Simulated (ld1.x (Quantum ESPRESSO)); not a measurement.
**How hard is this Md (Z = 101) TM potential?**

Md (Z = 101), norm-conserving Troullier–Martins (Kleinman–Bylander form), made with ld1.x (Quantum ESPRESSO) 7.5 (PBE, scalar-relativistic). Core [Xe] 4f14 5d10 5f12, reference 6s2 6p6 6d1 7s1 7p1. Waves: 6p (bound): rc 2.65 bohr; 6d (bound): rc 2.60 bohr; 6s (bound): rc 1.25 bohr. Local part: the s channel. Core correction: a·sin(br)/r model core inside 0.85 bohr.

Occupied shells without a wave of their own: 7p, 7s. They enter only through the test configuration that unscreens the potential, and ld1.x also counts them in the model core charge.

The pseudo-atom Hamiltonian at the reference potential is diagonalised in spherical Bessel functions j_l(qr) that vanish at 20 bohr, with q² up to the cutoff. All-electron valence levels (Ry): 6p -2.2407, 7p -0.1354, 6d -0.2038, 6s -5.0178, 7s -0.4453.

**Question.** How do the lowest levels (Ry) of each channel move with the cutoff, and are there ghosts?

**Answer.**

| cutoff (Ry) | p #1 | p #2 | p #3 | d #1 | d #2 | s #1 | s #2 | f #1 | Σ f·Δε (mRy) |
| --- | --- | --- | --- | --- | --- | --- | --- | --- | --- |
| 8 | -2.1342 | -0.1271 | 0.0244 | -0.1752 | 0.0288 | -3.7394 | -0.3085 | 0.0754 | 3379.3 |
| 18 | -2.2402 | -0.1388 | 0.0210 | -0.2037 | 0.0264 | -4.6623 | -0.3993 | 0.0754 | 766.3 |
| 40 | -2.2407 | -0.1393 | 0.0209 | -0.2038 | 0.0264 | -4.9483 | -0.4437 | 0.0754 | 146.4 |
| 60 | -2.2407 | -0.1394 | 0.0208 | -0.2038 | 0.0264 | -4.9934 | -0.4475 | 0.0754 | 52.2 |
| 110 | -2.2407 | -0.1395 | 0.0208 | -0.2038 | 0.0264 | -5.0156 | -0.4507 | 0.0754 | 4.7 |
| 180 | -2.2407 | -0.1395 | 0.0208 | -0.2038 | 0.0264 | -5.0177 | -0.4509 | 0.0754 | 0.2 |
| 400 | -2.2407 | -0.1395 | 0.0208 | -0.2038 | 0.0264 | -5.0178 | -0.4509 | 0.0754 | 0.0 |

Result: no extra level below or beside the all-electron valence levels (p, d, s, f tested); 10 mRy is reached at 80 Ry and 1 mRy at 140 Ry.

ld1.x takes every shell without a wave as core, so the model core holds the 7p, 7s electrons as well and exchange and correlation see them twice. This cancels in the reference configuration, but the file is broken for other ones, and its errors say nothing about a proper core correction. Its largest configuration-test error is -1215 meV.

Cost: the calculation behind this took 2.9 s (wall time) on one thread (processor not recorded).
